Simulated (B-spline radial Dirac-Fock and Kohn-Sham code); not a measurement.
# Form factor and incoherent scattering function of Fm

System: the free fermium atom, [Rn] 5f14 (an excited configuration).

Method: configuration-average Dirac-Fock orbitals. Computed with a radial finite-basis atomic code. f₀ is the Fourier transform of the spherical electron density, S the Waller-Hartree incoherent function, and s = sin θ/λ.

| s (Å⁻¹) | f₀ | S |
| --- | --- | --- |
| 0 | 100.000 | 0.000 |
| 0.06 | 98.140 | 2.416 |
| 0.07 | 97.548 | 3.100 |
| 0.09 | 96.180 | 4.564 |
| 0.11 | 94.603 | 6.086 |
| 0.13 | 92.857 | 7.599 |
| 0.16 | 90.012 | 9.759 |
| 0.2 | 85.984 | 12.361 |
| 0.25 | 80.897 | 15.250 |
| 0.31 | 75.090 | 18.446 |
| 0.39 | 68.200 | 22.490 |
| 0.48 | 61.669 | 26.736 |
| 0.6 | 54.612 | 31.900 |
| 0.74 | 48.112 | 37.295 |
| 0.92 | 41.638 | 43.350 |
| 1.14 | 35.582 | 49.747 |
| 1.42 | 29.525 | 56.267 |
| 1.76 | 23.642 | 61.984 |
| 2.18 | 18.426 | 67.432 |
| 2.71 | 14.688 | 73.214 |
| 3.36 | 12.212 | 78.866 |
| 4.16 | 9.763 | 83.665 |
| 5.17 | 7.206 | 87.588 |

f₀ starts at the number of electrons, 100, and has fallen to half at s ≈ 0.70 Å⁻¹. The sum of ⟨r²⟩ over the electrons is 81.67 bohr². It fixes the forward electron scattering factor, f_e(0) = (a₀/3)Σ⟨r²⟩ = 14.406 Å.
